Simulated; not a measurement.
Species: Ba4+. Configuration: [Kr] 4d10 5s1.5 5p4 5d0.5 (fractional occupations, a model configuration). Calculated with a radial shooting solver on a logarithmic mesh with Libxc functionals: scalar-relativistic Kohn-Sham, SCAN, spin-polarised, spherical densities, finite nucleus; open shells are filled with parallel spins first (spin-orbit coupling, left out, can overturn this in heavy ions); meta-GGA in the generalised Kohn-Sham scheme; Fermi nuclear charge, rms radius 4.8378 fm.

Unscreened Slater integrals over Kohn-Sham orbitals (cm^-1). They are taken over the spin-up orbitals.

| integral | value |
|---|---|
| F0(5d,5d) | 88251 |
| F2(5d,5d) | 47371 |
| F4(5d,5d) | 32147 |
| F0(5d,5p) | 97497 |
| F2(5d,5p) | 49931 |
| G1(5d,5p) | 59311 |
| G3(5d,5p) | 37417 |
| F0(5d,5s) | 100870 |
| G2(5d,5s) | 39831 |
| F0(5d,4d) | 112790 |
| F2(5d,4d) | 26691 |
| F4(5d,4d) | 12084 |
| G0(5d,4d) | 6574.8 |
| G2(5d,4d) | 7967.7 |
| G4(5d,4d) | 6582.3 |
| F0(5p,5p) | 111870 |
| F2(5p,5p) | 61187 |
| F0(5p,5s) | 117740 |
| G1(5p,5s) | 80126 |
| F0(5p,4d) | 138020 |
| F2(5p,4d) | 41589 |
| G1(5p,4d) | 12486 |
| G3(5p,4d) | 12087 |
| F0(5s,5s) | 125050 |
| F0(5s,4d) | 151640 |
| G2(5s,4d) | 17890 |
| F0(4d,4d) | 247740 |
| F2(4d,4d) | 126160 |
| F4(4d,4d) | 84249 |

Derived for the open shells (J is the average intra-shell exchange parameter used in DFT+U). 5p: J = F2/5 = 12240 cm^-1. 5d: Racah B = F2/49 - 5 F4/441 = 602.3 cm^-1, C = 35 F4/441 = 2551 cm^-1, C/B = 4.24, F4/F2 = 0.679, J = (F2 + F4)/14 = 5680 cm^-1.

Time and hardware: the run behind this took 0.29 s on one thread (processor not recorded).
